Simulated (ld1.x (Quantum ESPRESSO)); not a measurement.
# Scattering properties, PAW potential for Fm (Z = 100)

| Quantity | Value |
| --- | --- |
| Element | fermium |
| Generator | ld1.x (Quantum ESPRESSO) 7.5 |
| Type | PAW |
| Functional | PBE |
| Relativity | scalar-relativistic |
| Frozen core | [Xe] 4f14 5d10 |
| Valence charge | 22 |
| Reference configuration | 5f12 6s2 6p6 6d0 7s2 7p0 |
| Partial waves | 6s (bound): rcut 1.75, rcutus 2.25 bohr; 7s (bound): rcut 1.75, rcutus 2.25 bohr; 6p (bound): rcut 2.35, rcutus 2.75 bohr; 7p (bound, empty): rcut 2.35, rcutus 2.75 bohr; 6d (bound, empty): rcut 3.35, rcutus 4.05 bohr; 6d channel at 0.4 Ry: rcut 3.35, rcutus 4.05 bohr; 5f (bound): rcut 0.85, rcutus 1.05 bohr; 5f channel at 1.15 Ry: rcut 0.85, rcutus 1.05 bohr |
| Local potential | all-electron potential smoothed inside 3.80 bohr (lloc = -1) |
| Core correction | Bessel-smoothed model core inside 0.65 bohr |
| Augmentation charge | BESSEL, radius 0.90 bohr |

The phase is arctan(r·u′/u) with u = r·R(r), unwrapped; energies in Ry, scanned from -6 to 5 Ry. A pole is an energy at which the radial function vanishes at the test radius. The pseudo phase is shifted by a multiple of π to meet the all-electron one at the reference energy, and phase errors are pseudo minus all-electron; the curves can meet again beyond the range given. Levels narrower than the energy grid can be missing from the lists of poles. n/a: not evaluated, since a narrow level or a reset projector energy made the automatic matching unsafe.

Question: For each channel, where are the poles, and over which energies does the pseudopotential scatter like the atom?

Answer:

| channel | radius (bohr) | reference energy (Ry) | poles, all-electron | poles, pseudo | unbroken range about the reference energy with phases within 0.05 rad | phase error 1 Ry above the reference energy (rad) |
| --- | --- | --- | --- | --- | --- | --- |
| s | 4.38 | -0.30 | 0.13, 3.05 | 0.13, 3.11 | below 1.2 | +0.003 |
| p | 4.38 | -0.06 | 0.96, 4.27 | 0.96, 4.34 | n/a | n/a |
| d | 4.38 | -0.04 | 0.21, 2.36 | 0.21, 2.36 | below 3.6 | -0.002 |
| f | 4.38 | -0.37 | 1.72, 4.49 | 1.73, 4.77 | below 2.7 | +0.002 |

Phases in the f channel:

| E (Ry) | all-electron | pseudo |
| --- | --- | --- |
| -6.00 | 1.480 | 1.480 |
| -5.48 | 1.476 | 1.476 |
| -4.96 | 1.471 | 1.471 |
| -4.44 | 1.466 | 1.466 |
| -3.92 | 1.460 | 1.460 |
| -3.40 | 1.453 | 1.453 |
| -2.88 | 1.444 | 1.444 |
| -2.36 | 1.432 | 1.432 |
| -1.84 | 1.417 | 1.417 |
| -1.32 | 1.395 | 1.395 |
| -0.80 | 1.359 | 1.359 |
| -0.28 | 1.321 | 1.321 |
| 0.24 | 1.143 | 1.143 |
| 0.76 | -0.071 | -0.069 |
| 1.28 | -1.393 | -1.393 |
| 1.80 | -1.591 | -1.590 |
| 2.32 | -1.739 | -1.731 |
| 2.84 | -2.440 | -2.246 |
| 3.36 | -4.454 | -4.377 |
| 3.88 | -4.633 | -4.604 |
| 4.40 | -4.703 | -4.678 |
| 4.92 | -4.755 | -4.725 |

Cost: the calculation behind this took 1.6 s (wall time) on one thread (processor not recorded).
